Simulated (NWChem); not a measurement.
|  | SMILES | formula | geometry optimised at |
|---|---|---|---|
| A | [CH3][Zn][CH3] | C2H6Zn | PBE0/def2-SVP |
| B | NB(N)Cl | BN2H4Cl | PBE-D3(BJ)/def2-SVP |
| C | C1C(Br)C1 | C3H5Br | PBE0/def2-SVP |
| D | O[SiH3] | SiH4O | PBE0/def2-SVP |

Task: Rank by dipole moment, lowest first, as NWChem gives it at revPBE/def2-SVP. Flexible species stand in one conformer each, which need not be the lowest.

Result: A (0.00 D), D (1.34 D), C (1.71 D), B (2.87 D)
